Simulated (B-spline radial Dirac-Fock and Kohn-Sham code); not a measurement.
## The K-LL Auger spectrum of Cn

System: the Cn atom in the configuration [Rn] 5f14 6d10 7s2 (predicted ground configuration).

The run's input, task.json:

```json
{"items": [{
  "Z": 112,
  "q": 0,
  "cfg": [[1, 0, 2], [2, 0, 2], [2, 1, 6], [3, 0, 2], [3, 1, 6], [3, 2, 10], [4, 0, 2], [4, 1, 6], [4, 2, 10], [4, 3, 14], [5, 0, 2], [5, 1, 6], [5, 2, 10], [5, 3, 14], [6, 0, 2], [6, 1, 6], [6, 2, 10], [7, 0, 2]],
  "A": 285,
  "rrms": 6.0716,
  "do": ["binding", "quiet", "double"]
}]}
```

Run with: `python xray_run.py task.json out`

The computed values come from a B-spline atomic structure program: Dirac-Fock (average of configuration) total-energy differences with a finite nucleus, the Breit interaction including its frequency dependence, and self-energy and vacuum-polarisation corrections. The two-hole levels come from diagonalising the Coulomb interaction among the jj configurations; intensities are independent-particle Coulomb rates. Kinetic energies are from the vacuum level. Correlation energy is missing from these numbers. The rates lack the Breit term, which in heavy atoms raises K-L1L1 and K-L1L2. Labels follow the leading weight; the literature often keeps the label of the LS limit.

```tsv
kinetic energy (eV)	J	leading jj holes (weight)	leading LS term (weight)	intensity (%)
112276.1	0	L1L1 (1.00)	¹S0 (1.00)	21.2
113355.2	1	L1L2 (1.00)	³P1 (0.66)	34.7
113425.1	0	L1L2 (1.00)	³P0 (1.00)	8.0
114263.8	0	L2L2 (1.00)	³P0 (0.66)	1.9
124079.4	1	L1L3 (1.00)	¹P1 (0.66)	7.0
124225.0	2	L1L3 (1.00)	³P2 (1.00)	3.0
125157.6	2	L2L3 (1.00)	¹D2 (0.67)	19.5
125195.0	1	L2L3 (1.00)	³P1 (1.00)	0.3
135858.0	0	L3L3 (1.00)	¹S0 (0.66)	0.2
135941.2	2	L3L3 (1.00)	³P2 (0.67)	4.0
```

The strongest line, by its leading LS label ³P1, lies at 113355.2 eV. The mean weight of the leading component is 1.00 in jj and 0.80 in LS coupling, so jj labels describe these levels better.
